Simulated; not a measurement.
Ta V, configuration [Kr] 4d10 4f14 5s1 5p6 5d1 5f1 (not the ground configuration). All-electron calculation, Dirac Kohn-Sham, PBE, spin-unpolarised, spherical densities, point nucleus; open shells fill j = l - 1/2 first. Program: a radial shooting solver on a logarithmic mesh with Libxc functionals.

Normalised radial functions P(r) = r R(r) (large component), r in bohr:

```
   r/bohr * 5p1/2, o 5d3/2 (the largest magnitude, 1.02, reaches the edge; | marks zero, & curves that meet)
 0.001487                             &
 0.002346                             &
 0.003701                             o*
 0.005886                             o*
 0.009287                             o *
  0.01477                             o   *
   0.0233                             |o    *
  0.03677                             | o    *
  0.05848                             |   &
  0.09226                         *   |      o
   0.1456                   *         |     o
   0.2315                           o | *
   0.3653                  o          |              *
   0.5809                          &  |
   0.9166  *                          |              o
    1.446       *                     |                      o
      2.3                        *    |             o
    3.629                             *  o
    5.725                             &
    9.106                             &
```

5p1/2: eigenvalue -95.574 eV, 3 radial nodes at r = 0.0750, 0.222, 0.555 bohr, <r> = 1.18 bohr, 90 % of the charge inside 1.70 bohr. 5d3/2: eigenvalue -47.841 eV, 2 radial nodes at r = 0.213, 0.636 bohr, <r> = 1.63 bohr, 90 % of the charge inside 2.42 bohr.

Timing: the calculation behind this took 0.21 s of wall time on one thread (processor not recorded).
